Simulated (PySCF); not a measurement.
Telling isomers of C11H12 apart by NMR

All values are calculated (PySCF 2.14): NMR shieldings at PBE0/pcSseg-1/GIAO, geometry from GFN2-xTB. No solvent model, rapidly exchanging positions averaged, relativity neglected, one conformer.

Chemical shifts δ = σref − σ; $^{1}$H (σ = 31.72 ppm), $^{13}$C (σ = 186.93 ppm) vs TMS, all at this level. Where no couplings were computed, multiplicities follow the n + 1 count of equivalent neighbours, and m marks all less simple cases (inequivalent or close neighbours, rings, F or P nearby). Shifts are as computed. Against solution values, carbons near 30 ppm lie about +3 ppm off and those near 130 ppm about +5 ppm. Of 1211 compounds with measured shifts, 218 miss one by over three times the rms of a fit or turn the order of signals round; such compounds aren't used in these exercises.

(1) Tabulate the signals of `C=CC1=C[C@@H]2C(C(=C)C)=C[C@H]12`, `CC1=Cc2ccccc2CC1`, `C=CCc1ccccc1C=C`, `C#C[C@@]1(C#CC)[C@@H]2CC[C@H]1C2`, `C=CC#C/C=C\C#CC(C)C` and their relative energies.

(2) What is the quickest way to tell CC1=Cc2ccccc2CC1 from C=CCc1ccccc1C=C?

(3) What is the quickest way to tell C#C[C@@]1(C#CC)[C@@H]2CC[C@H]1C2 from C=CC#C/C=C\C#CC(C)C?

(4) What is the quickest way to tell C=CC1=C[C@@H]2C(C(=C)C)=C[C@H]12 from C=CC#C/C=C\C#CC(C)C?

Results:

(1) 
```tsv
SMILES	carbon types	δC	δH	E rel. (kcal/mol)
C=CC1=C[C@@H]2C(C(=C)C)=C[C@H]12	3×C 5×CH 2×CH2 1×CH3	165.6, 164.1, 146.9, 145.0, 141.1, 139.2, 120.8, 118.2, 47.8, 45.6, 21.8	6.79 (m, 1H), 6.78 (d, 1H), 6.71 (d, 1H), 5.58 (m, 1H), 5.40 (m, 1H), 5.34 (m, 1H), 5.25 (m, 1H), 3.81 (m, 1H), 3.77 (m, 1H), 1.99 (s, 3H)	96.2
CC1=Cc2ccccc2CC1	3×C 5×CH 2×CH2 1×CH3	146.2, 139.7, 139.1, 132.8, 132.2, 131.8, 130.8, 130.6, 32.6, 32.3, 26.8	7.44 (m, 1H), 7.37 (m, 1H), 7.36 (m, 1H), 7.22 (d, 1H), 6.59 (s, 1H), 2.79 (m, 2H), 2.19 (m, 2H), 2.06 (s, 3H)	0.0
C=CCc1ccccc1C=C	2×C 6×CH 3×CH2	147.6, 145.0, 144.7, 141.8, 134.4, 134.0, 132.8, 132.6, 122.9, 121.3, 45.6	7.72 (d, 1H), 7.67 (m, 1H), 7.55 (m, 1H), 7.53 (m, 1H), 7.44 (m, 1H), 6.05 (m, 1H), 5.86 (m, 1H), 5.58 (m, 1H), 5.52 (m, 1H), 5.36 (m, 1H), 3.50 (d, 2H)	34.5
C#C[C@@]1(C#CC)[C@@H]2CC[C@H]1C2	4×C 3×CH 3×CH2 1×CH3	91.0, 87.2, 84.8, 75.4, 51.8, 39.0, 37.1, 28.2, 4.8	2.47 (m, 1H), 2.39 (m, 2H), 2.09 (m, 2H), 2.04 (s, 3H), 1.59 (s, 1H), 1.53 (m, 2H), 0.71 (m, 1H)	111.5
C=CC#C/C=C\C#CC(C)C	4×C 4×CH 1×CH2 2×CH3	136.2, 129.1, 126.4, 125.8, 119.0, 108.2, 99.9, 86.5, 25.7, 25.0	6.32 (m, 1H), 6.21 (m, 1H), 6.12 (m, 1H), 6.05 (m, 1H), 5.83 (m, 1H), 2.86 (sept, 1H), 1.37 (d, 6H)	108.4
```

Energies are electronic energies at PBE0/pcSseg-1 on these geometries, without zero-point or thermal terms, each for the one conformer computed, which needn't be the lowest.

(2) Both give the same number of carbon signals, but DEPT or the intensities differ. The first has an allylic methyl carbon (CH3) at 26.8 ppm, the second a terminal =CH2 carbon at 122.9 ppm. Their most deshielded carbons lie at 146.2 and 147.6 ppm.

(3) Count the carbon signals: 9 against 10. The first has an sp3 CH2 in a ring at 37.1 ppm, the second a terminal =CH2 carbon at 136.2 ppm. Their most deshielded carbons lie at 91.0 and 136.2 ppm. In the proton spectra the most deshielded non-exchanging signals are 2.47 (m, 1H) and 6.32 (m, 1H).

(4) Count the carbon signals: 11 against 10. The first has a fully substituted alkene carbon (C) at 165.6 ppm, the second an alkyne carbon (C) at 86.5 ppm. Their most deshielded carbons lie at 165.6 and 136.2 ppm. In the proton spectra the most deshielded non-exchanging signals are 6.79 (m, 1H) and 6.32 (m, 1H).

Timing: 5 timed runs behind this (PBE0/pcSseg-1 NMR shielding; inputs of 23 atoms) took 35 s to 3.6 min of wall time each (median 50 s), on one thread of AMD EPYC 9R45 or Intel Xeon at 2.5 GHz (where recorded). Some hosts were shared with other jobs.
